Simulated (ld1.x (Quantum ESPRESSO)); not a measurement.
**Varying the ultrasoft potential for Fr**

Base potential:

| Item | Value |
| --- | --- |
| Element | Fr |
| Generator | ld1.x (Quantum ESPRESSO) 7.5 |
| Type | ultrasoft |
| Functional | PBE |
| Relativity | fully relativistic |
| Frozen core | [Rn] |
| Valence charge | 1 |
| Reference configuration | 6d1 7s0 7p0 |
| Partial waves | 7s (bound, empty): rcut 4.20, rcutus 4.55 bohr; 7s channel at 0.6 Ry: rcut 4.20, rcutus 4.55 bohr; 7p (bound, empty): rcut 4.10, rcutus 4.85 bohr; 7p channel at 2.8 Ry: rcut 4.10, rcutus 4.85 bohr; 6d (bound): rcut 3.70, rcutus 4.25 bohr; 6d channel at 3.15 Ry: rcut 3.70, rcutus 4.25 bohr |
| Local potential | all-electron potential smoothed inside 4.05 bohr (lloc = -2) |
| Core correction | Bessel-smoothed model core, default radius (core density twice the valence density) |
| Augmentation charge | PSQ, inside the norm-conserving radii |

Open shells are filled in proportion to 2j + 1 (rel_dist='average').

Cutoffs, loose and tight: the cutoffs (Ry, on a coarse ladder) from which the occupation-weighted sum of valence levels, in a spherical-Bessel basis at the reference potential, stays within 10 and 1 mRy of its value at 400 Ry. They do not see the model core or the augmentation charge, which bear on the density cutoff. Test errors are all-electron minus pseudo excitation energies from the reference, over the configurations 6d0 7s1 7p0; 6d0 7s0.5 7p0; 6d0 7s0 7p1; 6d0.5 7s0.5 7p0. A dash means not determined; rows that change the core or the reference have their own tests.

A true bound ghost makes a file unfit for plane-wave use even where its test errors are small: the radial tests pick states by their node count and pass the ghost by.

```csv
change,outcome,"cutoff, loose","cutoff, tight",bound ghosts,largest test error (meV)
base,generated,6 Ry,6 Ry,s,test run stopped at test 1 of 4 (negative rho)
"waves 6d (bound): rcut 2.74, rcutus 2.90 bohr; 6d channel at 3.15 Ry: rcut 2.74, rcutus 2.90 bohr",generated,6 Ry,8 Ry,s,test run stopped at test 1 of 4 (negative rho)
"waves 6d (bound): rcut 3.20, rcutus 3.40 bohr; 6d channel at 3.15 Ry: rcut 3.20, rcutus 3.40 bohr",generated,6 Ry,8 Ry,s,test run stopped at test 1 of 4 (negative rho)
"waves 6d (bound): rcut 3.60, rcutus 3.82 bohr; 6d channel at 3.15 Ry: rcut 3.60, rcutus 3.82 bohr",generated,6 Ry,6 Ry,s,test run stopped at test 1 of 4 (negative rho)
"waves 6d (bound): rcut 3.70, rcutus 4.28 bohr; 6d channel at 3.15 Ry: rcut 3.70, rcutus 4.28 bohr",generated,6 Ry,6 Ry,s,test run stopped at test 1 of 4 (negative rho)
"waves 6d (bound): rcut 3.70, rcutus 4.94 bohr; 6d channel at 3.15 Ry: rcut 3.70, rcutus 4.94 bohr",failed: chargeps: negative rho,–,–,–,–
"waves 6d (bound): rcut 3.70, rcutus 5.44 bohr; 6d channel at 3.15 Ry: rcut 3.70, rcutus 5.44 bohr",failed: chargeps: negative rho,–,–,–,–
"waves 6d (bound): rcut 3.70, rcutus 5.94 bohr; 6d channel at 3.15 Ry: rcut 3.70, rcutus 5.94 bohr",failed: chargeps: negative rho,–,–,–,–
"waves 6d (bound): rcut 3.70, rcutus 6.22 bohr; 6d channel at 3.15 Ry: rcut 3.70, rcutus 6.22 bohr",failed: compute_chi: phi_in too large before r_c,–,–,–,–
```

Reading the sweep of the d radius (base included, trends over the rows without a ghost): Bound ghosts are found at 2.9, 3.4, 3.82, 4.25, 4.28 bohr. Every judged row has one, so this setting neither creates nor removes them. The generation fails at 4.94, 5.44, 5.94, 6.22 bohr.

Cost: 9 timed runs behind this (4 unconverged or failed) lasted 0.19 to 1.6 s of wall time each (median 1.6 s), on one thread (processor not recorded).
